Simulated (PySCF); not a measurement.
# Two-component Hartree-Fock for Am⁶⁹⁺ (americium, charge +69)

Start: [Ar] 3d8; 3d3/2 filled at m_j = -3/2, -1/2, +1/2, +3/2; 3d5/2 filled at m_j = -1/2, +1/2, +3/2, +5/2. Calculated with PySCF 2.14 in an uncontracted even-tempered set (15 s from 25 bohr⁻², ratio 2.8; 13 p from 32 bohr⁻², ratio 2.8; 8 d from 32 bohr⁻², ratio 2.8; 3 f from 110 bohr⁻², ratio 3): generalised Hartree-Fock with the X2C-1e Hamiltonian and a Gaussian nucleus; one run each with spin-orbit coupling (SO) switched off, then screened by Boettger's factors.

| spinor shell | electrons | ε, spin-free (eV) | ε, screened SO (eV) | weight of nominal j (screened SO) | rms radius, screened SO (bohr) |
| --- | --- | --- | --- | --- | --- |
| 1s1/2 | 2 | -130727.1 | -130630.2 | 1.000 | 0.0145 |
| 2s1/2 | 2 | -28791.3 | -28759.3 | 1.000 | 0.0587 |
| 2p1/2 | 2 | -24579.7 | -27944.3 | 1.000 | 0.0490 |
| 3s1/2 | 2 | -10634.2 | -10624.8 | 1.000 | 0.147 |
| 3p1/2 | 2 | -9433.6 | -10281.2 | 1.000 | 0.139 |
| 3p3/2 | 4 | -9433.6 | -9128.7 | 1.000 | 0.157 |
| 3d3/2 | 4 | -8507.9 | -8642.2 | 0.999 | 0.134 |
| 3d5/2 | 4 | -8507.9 | -8411.8 | 0.999 | 0.139 |

Where does 2p3/2 lie, and what is the 2p spin-orbit splitting (screened SO)?

At -23408.3 eV, 4536.0 eV above 2p1/2.

```json
{"quantity": "E (hartree)", "spin-free": "-25631.43728", "screened SO": "-25739.06717"}
{"quantity": "M_J", "spin-free": "4", "screened SO": "4"}
{"quantity": "⟨J²⟩", "spin-free": "20.000", "screened SO": "20.000"}
{"quantity": "⟨L²⟩", "spin-free": "12.000", "screened SO": "13.534"}
{"quantity": "⟨S²⟩", "spin-free": "2.000", "screened SO": "1.860"}
```

Each row is a mean over spinors that exchange with the open shell spreads.

Breit and QED terms are absent; they matter most for the inner s and p1/2 levels.

Densities and radii are taken from the X2C orbitals without a picture-change correction, which distorts them close to the nucleus.

Without spin-orbit coupling the j labels of p, d and f shells carry no meaning; the spin-free column gives the mean over the occupied spinors of each nl shell.

Of two timed runs behind this, the shorter took 5.4 s of wall time and the longer 12 s, on one thread of Arm Neoverse V1. The hosts were shared with other jobs. Work shared with other runs, such as the integrals, isn't counted.
